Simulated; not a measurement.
Al2Br2F4, singlet, geometry from GFN2-xTB (such geometries of metal compounds can be far from the true shape).

Here is a job for the program.
Input:
```yaml
crystal:
  periodic: [false, false, false]
  atoms:
    - {symbol: Al, position_ang: [1.55810956, -0.00134451, 0.00036310]}
    - {symbol: Al, position_ang: [-1.55809240, 0.00136709, 0.00731589]}
    - {symbol: Br, position_ang: [0.00155530, 1.81553385, -0.01098241]}
    - {symbol: F, position_ang: [2.26190107, 0.00238496, 1.47426211]}
    - {symbol: F, position_ang: [2.27338087, -0.00628316, -1.46799452]}
    - {symbol: Br, position_ang: [-0.00158050, -1.81556702, -0.00029714]}
    - {symbol: F, position_ang: [-2.25529235, 0.00631564, 1.48434075]}
    - {symbol: F, position_ang: [-2.27991639, -0.00232106, -1.45783533]}
basis:
  gaussian:
    orbitals: def2-SVP
hamiltonian:
  xc: pbe0
```

Problem. Predict the total energy from PBE0/def2-SVP.

Solution. -6030.7203 Eh

Problem. Predict the number of basis functions from PBE0/def2-SVP.

Solution. 156

Problem. Roughly what does it cost on one core?

Solution. very roughly 13 core-seconds.
